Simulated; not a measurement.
**Competing steps**

Reactants: CH₆GeO₂ ([CH3][O][GeH2][OH]) (brackets give SMILES or just the links). Saddle points were found for several chosen steps; others may exist. Gas-phase electronic energies, without zero-point energy, by CCSD(T) at an estimated basis limit (MP2 extrapolated from triple and quadruple zeta, plus CCSD(T) − MP2 in triple zeta); the program, def2-TZVPP and QZVPP, frozen cores, on PBE0-D4/def2-TZVP structures. Extrapolation: Hartree–Fock as exp(−7.88 √X), correlation as X^−2.97. No counterpoise correction.

**Question.** Rank the steps by the energy of their saddle points, lowest first, and give each saddle's height above the lowest. (An estimate is asked for; the value comes from the calculation.)
A. 1,2-elimination, to GeH₂O ([O][GeH2]) + CH₄O ([CH3][OH]), still joined by a dative Ge–O bond (breaks or loosens Ge–O, H–O; forms H–O)
B. ring closure by C–H transfer, to CH₄GeO ([CH2]1[O][GeH2]1) + H₂O (breaks or loosens C–H, Ge–O; forms C–Ge, H–O)

**Answer.** By the calculation: A (0.00 kcal/mol), B (30.50 kcal/mol). Heights count from the lowest.

The lowest of these saddles lies at 45.95 kcal/mol relative to the reactant.

**Question.** Does the lowest of these saddles lead to the lowest end structure (the products still in contact)? (Judge from chemistry; the calculation decides.)

**Answer.** By the calculation: Yes. Relative to the reactant, the ends lie at 43.69 (GeH₂O ([O][GeH2]) + CH₄O ([CH3][OH])); 48.67 (CH₄GeO ([CH2]1[O][GeH2]1) + H₂O) kcal/mol.

T1 diagnostic: at most 0.017. The filled d shells of Ge are correlated in sets not built for that, so values that involve them are less sure.

For scale, one of the runs: CCSD(T)/def2-TZVPP, 225 basis functions, launched by `dft run in.yaml --threads 4 --pin off --events-out ev --progress --plain --max-ram 9574MiB`. Time: 3 min of wall clock on 4 CPU threads of an Intel Xeon; the host was shared. Peak host memory: 3.9 GiB.
